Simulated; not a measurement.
All-electron atom: Re4+ in [Xe] 4f14 5d3.

Method: scalar-relativistic Kohn-Sham, SCAN, spin-polarised, spherical densities, finite nucleus; open shells are filled with parallel spins first (spin-orbit coupling, left out, can overturn this in heavy ions); meta-GGA in the generalised Kohn-Sham scheme; Fermi nuclear charge, rms radius 5.3698 fm; computed with a radial shooting solver on a logarithmic mesh with Libxc functionals.

Energy parts (eV):
| part | energy |
|---|---|
| total | -454120.85 |
| kinetic | 501690.19 |
| electron-nucleus | -1120821.09 |
| Hartree | 174002.30 |
| exchange-correlation | -8992.25 |

Orbitals (lengths in bohr, moments of r in powers of bohr; r(max) is where P^2 peaks; r(90%) holds 90 % of the orbital's charge):
| orbital | occ. | eigenvalue (eV) | r(90%) | r(max) |
|---|---|---|---|---|
| 1s up | 1 | -71773.43 | 0.0329 | 0.01124 |
| 1s down | 1 | -71773.43 | 0.0329 | 0.01124 |
| 2s up | 1 | -12508.30 | 0.118 | 0.06447 |
| 2s down | 1 | -12508.15 | 0.118 | 0.06447 |
| 2p up | 3 | -10918.78 | 0.111 | 0.05303 |
| 2p down | 3 | -10918.64 | 0.111 | 0.05303 |
| 3s up | 1 | -2942.145 | 0.289 | 0.1817 |
| 3s down | 1 | -2942.107 | 0.289 | 0.1817 |
| 3p up | 3 | -2470.523 | 0.296 | 0.1802 |
| 3p down | 3 | -2470.470 | 0.296 | 0.1802 |
| 3d up | 5 | -1934.881 | 0.278 | 0.1470 |
| 3d down | 5 | -1934.760 | 0.278 | 0.1471 |
| 4s up | 1 | -655.1855 | 0.631 | 0.4128 |
| 4s down | 1 | -654.9307 | 0.631 | 0.4129 |
| 4p up | 3 | -499.7729 | 0.680 | 0.4330 |
| 4p down | 3 | -499.5246 | 0.679 | 0.4330 |
| 4d up | 5 | -304.0935 | 0.749 | 0.4433 |
| 4d down | 5 | -303.7865 | 0.748 | 0.4434 |
| 4f up | 7 | -87.7980 | 0.953 | 0.4174 |
| 4f down | 7 | -87.2810 | 0.943 | 0.4172 |
| 5s up | 1 | -132.0990 | 1.48 | 0.9356 |
| 5s down | 1 | -129.9965 | 1.47 | 0.9323 |
| 5p up | 3 | -92.8933 | 1.72 | 1.060 |
| 5p down | 3 | -90.3015 | 1.70 | 1.054 |
| 5d up | 3 | -47.0837 | 2.36 | 1.338 |

The highest occupied level is 5d up at -47.084 eV. Spin moment in Bohr magnetons: 3. For comparison, the ionisation energy in NIST's Atomic Spectra Database is 52 eV (theoretical). In exact Kohn-Sham theory the highest level is minus the ionisation energy, but local and semilocal functionals leave it too shallow, through self-interaction and a potential that decays too fast; potentials with the right tail come closer. The spin density at the nucleus is -13.56 e/bohr^3 (1s -0.28, 2s -0.48, 3s 0.25, 4s 2.14, 5s -15.19). Summed over all electrons, <r^2> = 31.87 bohr^2, which gives a Langevin (diamagnetic) susceptibility term of -25.2 x 10^-6 cm^3/mol. The electron density at the nucleus is 1.648e+06 e/bohr^3 (large components only).

Empty levels of this run are not shown, since the potential may be unsettled where no density lies.

Cost: the run behind this took 0.28 s (wall time) on one thread (processor not recorded).
